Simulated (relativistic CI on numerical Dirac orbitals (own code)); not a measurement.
Forbidden lines of Rf LXXIII

These numbers are calculated, not measured: Dirac-Coulomb-Breit CI, orbitals from a KLI potential per configuration, a model potential for QED, unscaled Slater integrals (own radial code, finite nucleus).

Configurations in the expansion (outside the closed core [Ar] 3d10): 4s2.4p2, 4s2.4p.4d, 4s.4p3, 4s2.4d2, 4s2.4p.4f, 4p4, 4s.4p2.4d, 4s2.4f2, 4s.4p2.4f, 4p2.4d2, 4s2.4d.4f, 4s.4p.4d2, 4p3.4d, 4p2.4f2, 4s.4p.4d.4f, 4p3.4f, 4s.4p.4f2, 4s2.4d.5s, 4s2.4p.5s, 4p2.4d.4f, 4s2.4f.5s, 4s2.4p.5p, 4s.4p.4d.5s, 4p3.5s, 4s2.4p.5d, 4s.4p2.5s, 4s.4p.4f.5s, 4s2.4p.5f, 4s2.4p.5g, 4p2.4d.5s, 4s.4p2.5p, 4s2.5s2, 4p2.4f.5s, 4s.4p2.5d, 4s2.4p.6s, 4s.4p2.5f. Levels of other configurations are missing.

| λ vac (Å) | Lower | Upper | Type | A (s⁻¹) | gf | Branching (%) |
| --- | --- | --- | --- | --- | --- | --- |
| 11.398 | 4s.4p2.4d 3D_2 [11] | 4p2.4d2 3P_0 [152] | E2 | 1.16e+10 | 2.26e-04 | 2.3 |
| 11.697 | 4s2.4p2 1D_2 [3] | 4s.4p2.4d 3G_4 [44] | E2 | 3.00e+09 | 5.54e-04 | 2.2 |
| 19.425 | 4s2.4p2 3P_1 [2] | 4s2.4p2 1S_0 [15] | M1 | 2.09e+09 | 1.18e-04 | 33.1 |
| 19.628 | 4s2.4p2 1D_2 [3] | 4s2.4p2 1S_0 [15] | E2 | 6.50e+08 | 3.76e-05 | 10.3 |
| 19.901 | 4s2.4p2 3P_1 [2] | 4s2.4p2 3P_2 [14] | M1 | 9.82e+08 | 2.92e-04 | 10.3 |
| 20.071 | 4s2.4p2 3P_0 [1] | 4s2.4p2 1D_2 [3] | E2 | 2.33e+08 | 7.04e-05 | 100.0 |
| 20.114 | 4s2.4p2 1D_2 [3] | 4s2.4p2 3P_2 [14] | E2 | 4.00e+08 | 1.21e-04 | 4.2 |
| 20.114 | 4s2.4p2 1D_2 [3] | 4s2.4p2 3P_2 [14] | M1 | 9.76e+08 | 2.96e-04 | 10.2 |
| 20.288 | 4s2.4p2 3P_0 [1] | 4s2.4p2 3P_1 [2] | M1 | 1.28e+09 | 2.37e-04 | 100.0 |
| 20.530 | 4s2.4p.4d 3P°_2 [8] | 4s2.4p.4d 3F°_4 [34] | E2 | 1.64e+08 | 9.35e-05 | 4.6 |
| 20.598 | 4s2.4p.4d 3F°_3 [9] | 4s2.4p.4d 3F°_4 [34] | E2 | 9.13e+07 | 5.23e-05 | 2.6 |
| 20.598 | 4s2.4p.4d 3F°_3 [9] | 4s2.4p.4d 3F°_4 [34] | M1 | 9.77e+08 | 5.59e-04 | 27.6 |

Terms are leading LS components. Brackets give the number of a level in order of energy, since labels repeat. The list gives strong lines, with weight on those to low levels, among the lowest 400 of 1751 levels, so that lines to higher ones, which can be the strongest, are missing. Levels whose partners in the same complex of configurations lie outside the list can be far off, and so can their lines. Rates are taken at the computed energies, electric ones in the length gauge.

At this charge energies of transitions that change n are usually good to better than 1 %, and those within a shell (Δn = 0) to a few per cent.

LS names give the leading component of a level, which can be under half, so a name can repeat, a term be missing and a line seem to break the LS rules.

Time and hardware: the calculation behind this took 2 s of wall time on one thread (processor not recorded).
